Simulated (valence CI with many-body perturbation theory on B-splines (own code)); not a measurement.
From CI to CI+MBPT in Db LVI

Computed by valence CI with perturbative core correlation (CI+MBPT): four valence electrons over a frozen Dirac-Fock core [Kr] 4d10, radial functions for each j: 8 s, 8 p, 9 d, 9 f, 6 g, 3 h, 2 i, with the one-electron correlation potential Σ1 (screened to all orders), the two-electron term Σ2, the three-electron term Σ3, Breit, model QED; selected single and double excitations, second order for the rest, scaled by the run's own slope (own B-spline code, finite nucleus).

No measured spectrum was set against this ion. As an estimate, large intervals hold to a few tenths of a per cent, small ones and those within an open d or f shell to about a per cent. Core correlation moves these levels by up to 14000 cm⁻¹, and in measured spectra 5 to 20 % of such shifts remained as error; rates that hang on mixing are uncertain with them. Only levels of the ground parity were solved; by the run's estimate the other parity begins above the list, which can be wrong where configurations are misplaced. The start configuration was taken from a lighter ion of the sequence.

Each rung adds one term. CI alone is the Dirac-Coulomb CI over the frozen core; QED comes last and gives the full result, which names the levels. Energies are above (4f5/2^4) J=4 on the same rung, in cm⁻¹.

Levels are named by their leading jj configuration (3d3/2^4 stands for four electrons in 3d with j = 3/2), which in mixed levels can hold well under half, so a name can repeat and another be missing. Letters in brackets count levels of one name in rising energy.

```tsv
Level	CI alone	Σ1	Σ2	Σ3	Breit	QED	Full
(4f5/2^4) J=2	53966	+28	-3729	+915	+2643	-14	53808
(4f5/2^4) J=0	173125	+194	-7571	+800	+5582	+24	172154
(4f5/2^3 4f7/2) J=5 [a]	213569	+1572	+3517	+193	-7882	+873	211842
(4f5/2^3 4f7/2) J=4 [a]	244423	+1563	+1873	+304	-6417	+848	242594
(4f5/2^3 4f7/2) J=1 [a]	255711	+1594	+655	+1070	-3773	+862	256119
(4f5/2^3 4f7/2) J=6 [a]	267852	+1671	+2643	+38	-12137	+902	260969
(4f5/2^3 4f7/2) J=7	278129	+1640	+2116	-39	-14255	+878	268469
(4f5/2^3 4f7/2) J=3 [a]	273186	+1614	+852	+675	-6259	+862	270930
(4f5/2^3 4f7/2) J=8	285380	+1628	+2081	+265	-16768	+867	273453
(4f5/2^3 4f7/2) J=2 [a]	276964	+1615	-399	+754	-5030	+861	274766
(4f5/2^3 4f7/2) J=3 [b]	284149	+1628	-1127	+1126	-4564	+866	282078
(4f5/2^3 4f7/2) J=2 [b]	298742	+1673	+55	-418	-5523	+886	295416
(4f5/2^3 4f7/2) J=5 [b]	323593	+1701	-973	+360	-9464	+887	316105
(4f5/2^3 4f7/2) J=4 [b]	355529	+1730	-3848	+2262	-7893	+887	348666
(4f5/2^3 4f7/2) J=1 [b]	376138	+1752	-4649	+1149	-1450	+892	373831
(4f5/2^3 4f7/2) J=4 [c]	406036	+1915	-3819	+732	-7155	+972	398681
(4f5/2^3 4f7/2) J=6 [b]	412343	+1835	-3943	+958	-10624	+917	401486
(4f5/2^3 4f7/2) J=5 [c]	438453	+2005	-5072	+969	-8463	+1006	428898
(4f5/2^3 4f7/2) J=3 [c]	437674	+1940	-6288	+1631	-5302	+965	430620
(4f5/2^3 4f7/2) J=2 [c]	438178	+1974	-6445	+1544	-4951	+984	431283
(4f5/2^2 4f7/2^2) J=6 [a]	458055	+3122	+6216	+175	-15929	+1719	453357
(4f5/2^2 4f7/2^2) J=7 [a]	489679	+3219	+5947	+223	-19915	+1759	480912
(4f5/2^2 4f7/2^2) J=8 [a]	504469	+3221	+5545	+395	-22586	+1752	492797
(4f5/2^2 4f7/2^2) J=4 [a]	503615	+3192	+4126	+214	-13142	+1731	499736
(4f5/2^2 4f7/2^2) J=5 [a]	507586	+3152	+3750	+259	-14106	+1705	502347
(4f5/2^2 4f7/2^2) J=2 [a]	510092	+3197	+3772	+806	-11031	+1730	508564
(4f5/2^2 4f7/2^2) J=3 [a]	515748	+3217	+3339	+886	-12610	+1739	512319
(4f5/2^2 4f7/2^2) J=1 [a]	525420	+3227	+3682	+167	-11348	+1741	522890
(4f5/2^2 4f7/2^2) J=2 [b]	530425	+3200	+2246	-399	-11298	+1724	525896
(4f5/2^2 4f7/2^2) J=9	543248	+3240	+4220	+704	-25561	+1741	527591
(4f5/2^2 4f7/2^2) J=8 [b]	546277	+3265	+5111	+10	-23677	+1754	532739
```

The middle columns are the shifts that each term adds.

How does the ionisation energy move along the ladder, and which term matters most?

CI alone 3234.0, + Σ1 3238.0, + Σ2 3249.6, + Σ3 3249.7, + Breit 3247.8, + QED 3248.1 eV. The largest step is Σ2, 11.6 eV.

Cost: the run behind this took 3.5 min of wall time on one thread of Intel Xeon at 2.3 GHz. The host was shared with other jobs.
